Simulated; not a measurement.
A set of 12 reactions (ligand exchange), with CCSD(T)/CBS values in kJ/mol:

```
                                                                                       reaction      ΔE
        `[AlH2][CH]1O[SiH2][SiH2]1` + `NC#C[SiH3]` → `[AlH2][NH]C#C[SiH3]` + `C1O[SiH2][SiH2]1`  -113.2
                                                            `[K][Br]` + CH₃OH → `C[O][K]` + HBr   167.8
                                `O[SiH](O)CF` + `N[SiH](Cl)Cl` → `O[SiH](O)N[SiH](Cl)Cl` + `CF`   -99.5
                                   `C[O][In]([CH3])[NH2]` + CH₃OH → `C[O][In]([CH3])[O]C` + NH₃   -16.8
               `CN([SiH2]Cl)[SiH](O)F` + `C[SiH](O)O` → `C[Si@H](O)O[Si@@H](O)F` + `CN[SiH2]Cl`   -70.5
                                                 `F[CH2][AlH][I]` + H–F → `F[CH2][AlH][F]` + HI   -24.2
`[SiH3][SiH2][SiH2][GeH2][SiH2][SiH3]` + `OBF` → `FBO[SiH2][SiH3]` + `[SiH3][SiH2][SiH2][GeH3]`   -43.9
                                                     `[F][Cd][F]` + CH₃OH → `C[O][Cd][F]` + H–F    31.5
                       `C[SiH](O)[SiH2]O` + `O[SiH](O)F` → `C[Si@H](O)O[Si@@H](O)F` + `O[SiH3]`  -153.4
                      `[CH3][Zn][PH2]` + `S[Si](Cl)(Cl)Cl` → `[CH3][Zn][S][Si](Cl)(Cl)Cl` + PH₃   -79.5
                                                    `[F][Ge][Cl]` + CH₃SH → `C[S][Ge][F]` + HCl    24.4
                        `[SiH3][CH2][AlH][TeH]` + `CC(O)O` → `CC(O)O[SiH3]` + `[CH3][AlH][TeH]`   -64.5
```

Computed with an electronic-structure code on PBE0-D4/def2-TZVP structures; ΔE is electronic, products minus reactants. CBS: MP2 limit from def2 TZ/QZ plus the TZ coupled-cluster correction, frozen cores. This one scheme is used for every species. Functionals use def2-TZVPP. B3LYP here is the variant with VWN-RPA as its local correlation; programs differ in this. Elements past krypton have def2 core potentials. For Br, Cd, Ge, I, In, K, Te outer-core shells are correlated without core-valence functions, which leaves a few kJ/mol of doubt a bond. Scalar relativity is left out up to krypton. Each species was taken in one conformer, which may not be the lowest. Close contacts that the SMILES don't draw, and that count in the energies: Cl···Zn 2.90 Å in `[CH3][Zn][S][Si](Cl)(Cl)Cl`.

Give the mean, mean absolute and largest difference (level minus CCSD(T)/CBS, kJ/mol) for: PBE0-D4, ωB97X-V, PBE, r2SCAN, PBE0, B3LYP, HF/def2-TZVPP, MP2/def2-TZVPP, SCS-MP2/def2-TZVPP, CCSD/def2-TZVPP, CCSD(T)/def2-TZVPP, HF/def2-QZVPP, HF/CBS(def2), CCSD/CBS(def2). (An estimate is asked.)

Computed: 
| level | mean | mean absolute | largest |
| --- | --- | --- | --- |
| PBE0-D4 | 6.0 | 6.2 | 17.5 |
| ωB97X-V | 1.5 | 4.5 | -8.9 |
| PBE | 6.5 | 8.9 | 29.5 |
| r2SCAN | 0.6 | 3.5 | -7.0 |
| PBE0 | 6.2 | 6.4 | 19.4 |
| B3LYP | -0.9 | 8.7 | -18.0 |
| HF/def2-TZVPP | -3.3 | 18.3 | 46.2 |
| MP2/def2-TZVPP | -1.8 | 3.3 | -11.4 |
| SCS-MP2/def2-TZVPP | -3.3 | 4.8 | -10.7 |
| CCSD/def2-TZVPP | -1.0 | 4.1 | 10.4 |
| CCSD(T)/def2-TZVPP | -0.8 | 2.2 | -6.3 |
| HF/def2-QZVPP | -4.4 | 19.3 | -44.9 |
| HF/CBS(def2) | -4.6 | 19.5 | -45.3 |
| CCSD/CBS(def2) | -0.2 | 2.8 | -5.9 |

The largest T1 diagnostic in the set is 0.018, for `[F][Cd][F]` (customary mark 0.02).

CCSD(T)/CBS is a level of theory with its own doubt, and the functionals carry their triple-zeta basis error, so these figures describe this set and don't rank the functionals.

Wall times of runs on species here (2 to 20 atoms): PBE0-D4/def2-TZVPP single point (44 runs), 0.15 to 10 s each on 2 to 8 threads, plus one NVIDIA H100 GPU for 7 of the runs; wB97X-V/def2-TZVPP single point (44 runs), 0.4 to 17 s each on 2 to 8 threads, plus one NVIDIA H100 GPU for 7 of the runs; CCSD(T)/def2-QZVPP single point (12 runs), 0.75 to 87 s each on 2 to 4 threads, plus one NVIDIA H100 GPU for one of the runs; PBE0-D4/def2-TZVP relaxation (44 runs), 0.65 s to 2.4 min each on 2 to 8 threads, plus one NVIDIA H100 GPU for 7 of the runs; CCSD(T)/def2-TZVPP single point (42 runs), 0.25 s to 4.4 min each on 2 to 8 threads, plus one NVIDIA H100 GPU for 8 of the runs; PBE0-D4/def2-TZVP vibrational analysis (34 runs), 1.2 s to 5.5 min each on 2 to 8 threads, plus one NVIDIA H100 GPU for 3 of the runs. They ran on various AMD EPYC, Arm Neoverse and Intel Xeon processors (where recorded). Some hosts and some GPUs were shared, and the program was a development build.
